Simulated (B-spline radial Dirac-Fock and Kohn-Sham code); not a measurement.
**Photoabsorption cross section of Hs⁷⁺ by shell**

System: Hs⁷⁺ in the configuration [Rn] 5f14 6d1 (predicted ground configuration).

Input of the calculation (task.json; shells as n, l, electrons):

```json
{"items": [{
  "Z": 108,
  "q": 7,
  "cfg": [[1, 0, 2], [2, 0, 2], [2, 1, 6], [3, 0, 2], [3, 1, 6], [3, 2, 10], [4, 0, 2], [4, 1, 6], [4, 2, 10], [4, 3, 14], [5, 0, 2], [5, 1, 6], [5, 2, 10], [5, 3, 14], [6, 0, 2], [6, 1, 6], [6, 2, 1]],
  "A": 269,
  "rrms": 5.9666,
  "do": ["binding", "quiet", "photo"],
  "hv": [38.8, 51.2, 60, 80, 234.0, 249.0, 300, 450.0, 800, 1000, 1770.0, 5414.7, 6000, 8047.8, 41800.0, 121000.0]
}]}
```

Run with: `python xray_run.py task.json out`

These are calculated numbers from a radial B-spline solver; the model is the independent-particle Dirac-Slater model, thresholds from Dirac-Fock.

Computed thresholds (eV): K 173130.9, L1 34865.0, L2 33807.3, L3 25089.8, M1 9395.6, M2 8904.1, M3 6799.5, M4 6053.5, M5 5680.9, N1 2732.1, N2 2497.7, N3 1902.8, N4 1540.7, N5 1440.7, N6 963.7, N7 935.5, O1 761.3, O2 658.2, O3 496.1, O4 344.7, O5 320.9, O6 143.0, O7 138.6, P1 205.8, P2 167.6, P3 133.0, P4 90.81, P5 87.95.

| photon energy (eV) | total (b) | K (%) | L (%) | M (%) | N (%) | O (%) | P (%) |
| --- | --- | --- | --- | --- | --- | --- | --- |
| 234 | 1.668e+06 | – | – | – | – | 80.6 | 19.4 |
| 249 | 1.014e+06 | – | – | – | – | 72.1 | 27.9 |
| 300 | 333800 | – | – | – | – | 41.9 | 58.1 |
| 450 | 860400 | – | – | – | – | 88.7 | 11.3 |
| 800 | 953900 | – | – | – | – | 95.5 | 4.5 |
| 1000 | 4.320e+06 | – | – | – | 82.9 | 16.4 | 0.7 |
| 1770 | 1.697e+06 | – | – | – | 82.2 | 17.0 | 0.8 |
| 5414.7 | 150700 | – | – | – | 80.0 | 18.5 | 1.5 |
| 6000 | 252900 | – | – | 53.3 | 37.2 | 8.7 | 0.7 |
| 8047.8 | 195300 | – | – | 70.5 | 23.3 | 5.6 | 0.6 |
| 41800 | 12190 | – | 73.0 | 19.5 | 5.6 | 1.5 | 0.3 |
| 121000 | 800.5 | – | 74.2 | 18.6 | 5.3 | 1.5 | 0.3 |
